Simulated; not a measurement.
C$_{3}$H$_{11}$SbSi (`C[CH2][Sb]([CH3])[SiH3]`). Charge 0, multiplicity 1. Sb takes the def2 core potential.

```json
{"atom": "C1", "x (Å)": "-1.842", "y (Å)": "1.372", "z (Å)": "0.621"}
{"atom": "C2", "x (Å)": "-0.361", "y (Å)": "1.084", "z (Å)": "0.791"}
{"atom": "Sb3", "x (Å)": "0.620", "y (Å)": "0.557", "z (Å)": "-1.080"}
{"atom": "C4", "x (Å)": "2.436", "y (Å)": "-0.164", "z (Å)": "-0.145"}
{"atom": "Si5", "x (Å)": "-0.436", "y (Å)": "-1.784", "z (Å)": "-1.144"}
{"atom": "H6", "x (Å)": "-2.299", "y (Å)": "1.673", "z (Å)": "1.568"}
{"atom": "H7", "x (Å)": "-2.386", "y (Å)": "0.494", "z (Å)": "0.262"}
{"atom": "H8", "x (Å)": "-2.017", "y (Å)": "2.178", "z (Å)": "-0.096"}
{"atom": "H9", "x (Å)": "-0.189", "y (Å)": "0.267", "z (Å)": "1.495"}
{"atom": "H10", "x (Å)": "0.169", "y (Å)": "1.962", "z (Å)": "1.169"}
{"atom": "H11", "x (Å)": "3.018", "y (Å)": "-0.733", "z (Å)": "-0.870"}
{"atom": "H12", "x (Å)": "3.024", "y (Å)": "0.694", "z (Å)": "0.182"}
{"atom": "H13", "x (Å)": "2.204", "y (Å)": "-0.795", "z (Å)": "0.713"}
{"atom": "H14", "x (Å)": "-0.386", "y (Å)": "-2.414", "z (Å)": "0.208"}
{"atom": "H15", "x (Å)": "0.303", "y (Å)": "-2.660", "z (Å)": "-2.095"}
{"atom": "H16", "x (Å)": "-1.859", "y (Å)": "-1.728", "z (Å)": "-1.579"}
```

(1) List the harmonic frequencies (cm⁻¹, unscaled) at PBE0-D4/def2-TZVP. (Estimate.)

(2) Is this a minimum?

(3) Give the ideal-gas thermochemistry at 298.15 K and 1 bar (rigid rotor, harmonic oscillator; point group C1, symmetry number 1).

(4) And at 400, 500, 600, 800 and 1000 K?

Results:

(1) Computed: 44, 86, 110, 113, 123, 131, 232, 250, 308, 479, 488, 511, 520, 702, 779, 787, 860, 936, 938, 958, 979, 1057, 1213, 1232, 1254, 1408, 1453, 1454, 1459, 1489, 1493, 2190, 2211, 2216, 3037, 3062, 3063, 3102, 3103, 3126, 3160, 3165.

(2) Yes, all 42 modes are real.

(3) Zero-point energy 330.7 kJ/mol; H(298) − E = 359.9 kJ/mol; entropy 422.2 J/(mol·K), of which translation 174.7, rotation 119.8, vibration 127.6; G(298) − E = 234.0 kJ/mol. Modes under 100 cm⁻¹ are hindered rotations or soft bends, so the harmonic entropy is rough.

(4) 
```csv
T (K),H − E (kJ/mol),S (J/mol/K),G − E (kJ/mol)
400,376.6,470.4,188.5
500,395.9,513.2,139.3
600,417.5,552.5,86.0
800,466.4,622.6,-31.7
1000,521.2,683.6,-162.5
```

Wall times of runs on this molecule (16 atoms): PBE0-D4/def2-TZVP relaxation, 63 s; PBE0-D4/def2-TZVP vibrational analysis, 9.6 min. They ran on 4 threads of Arm Neoverse V1. The hosts were shared, and the program was a development build.
